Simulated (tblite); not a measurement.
Calculated harmonic vibrations of the isolated species, GFN2-xTB (tblite), most abundant isotopes, no scaling. The method is semi-empirical: single wavenumbers can be off by several per cent or more. Modes of hydrogen on silicon can be 10 to 20 % off. One conformer each. Open shells enter through the occupations alone, without spin polarisation, and single modes of such species can be off by tens of per cent. Thermal functions are those of the rigid rotor and harmonic oscillator, without mixing of conformers.

Question: Order these by their ideal-gas entropy at 298.15 K and 1 bar, highest first (cal/(mol K)).
A. `C[C@@H]1CC[C@@H](CF)O1`
B. `CC/C=C(/CF)OC`
C. `N#C[C@@H]1[CH]C=CCC1` [radical]
D. `C[SiH2]/C=C(/Cl)C(=O)C(C)C`
E. `[H]/N=C/C(C)(C)[SiH2]C[SiH3]`
F. `CC(C)(C)C1=C[SiH2][C@@H]1Cl`

Answer: D (116.9), E (112.6), F (104.5), B (100.5), A (90.7), C (85.4).

```tsv
SMILES	atoms	mass (u)	symmetry number	modes under 300 cm⁻¹	ZPE (kcal/mol)	S translation (cal/(mol K))	S rotation	S vibration	S spin	S	Cp
C[SiH2]/C=C(/Cl)C(=O)C(C)C	23	176.04	1	12	112.0	41.4	31.0	44.5	0.0	116.9	50.5
[H]/N=C/C(C)(C)[SiH2]C[SiH3]	23	145.07	1	11	113.1	40.9	30.0	41.7	0.0	112.6	49.4
CC(C)(C)C1=C[SiH2][C@@H]1Cl	22	160.05	1	9	110.5	41.1	30.1	33.2	0.0	104.5	45.7
CC/C=C(/CF)OC	19	118.08	1	8	99.4	40.2	28.9	31.4	0.0	100.5	36.1
C[C@@H]1CC[C@@H](CF)O1	19	118.08	1	6	101.5	40.2	28.3	22.2	0.0	90.7	32.3
N#C[C@@H]1[CH]C=CCC1	16	106.07	1	4	80.6	39.9	27.8	16.3	1.4	85.4	29.7
```

Entropies and Cp are for 298.15 K and 1 bar.

Time and hardware: 6 timed runs behind this (GFN2-xTB harmonic vibrations; inputs of 16 to 23 atoms) needed 0.5 to 2.3 s of wall time each (median 1.1 s), on one thread of various AMD EPYC and Arm Neoverse processors. The hosts were shared with other jobs.
